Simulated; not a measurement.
Question: The mean radii <r> (bohr) of the occupied orbitals of an atom or ion are listed with their occupations. All-electron calculation, Dirac Kohn-Sham, PBE, spin-unpolarised, spherical densities, finite nucleus; Fermi nuclear charge, rms radius of each element as measured or else 0.836 A^(1/3) + 0.57 fm. Program: a radial shooting solver on a logarithmic mesh with Libxc functionals.

orbital  occ.      <r>
1s1/2       2  0.01181
2s1/2       2  0.04866
2p1/2       2  0.03877
2p3/2       4  0.05031
3s1/2       2   0.1274
3p1/2       2   0.1188
3p3/2       4   0.1394
3d3/2       4   0.1196
3d5/2       6   0.1255
4s1/2       2   0.2746
4p1/2       2   0.2712
4p3/2       4   0.3103
4d3/2       4   0.3037
4d5/2       6   0.3148
4f5/2       6   0.2970
4f7/2       8   0.3023
5s1/2       2   0.5565
5p1/2       2   0.5722
5p3/2       4   0.6536
5d3/2       4   0.7114
5d5/2       6   0.7387
6s1/2       2    1.204
6p1/2       2    1.319
6p3/2       4    1.549
5f5/2       6   0.9882
5f7/2       5    1.015

Name the element and its charge. Open shells, if any, fill j = l - 1/2 first.

Answer: Z = 101, mendelevium, charge +4: Md4+ in [Rn] 5f11. The 1s radius gives Z: for a bare nucleus <r> = (2 gamma + 1)/(2Z) with gamma = sqrt(1 - (Z/c)^2), 0.01164 bohr for Z = 101, and screening makes it slightly larger (0.01181 here). The occupations add up to 97, and the charge is Z minus that.

The run behind this needed 0.25 s on one thread (processor not recorded).
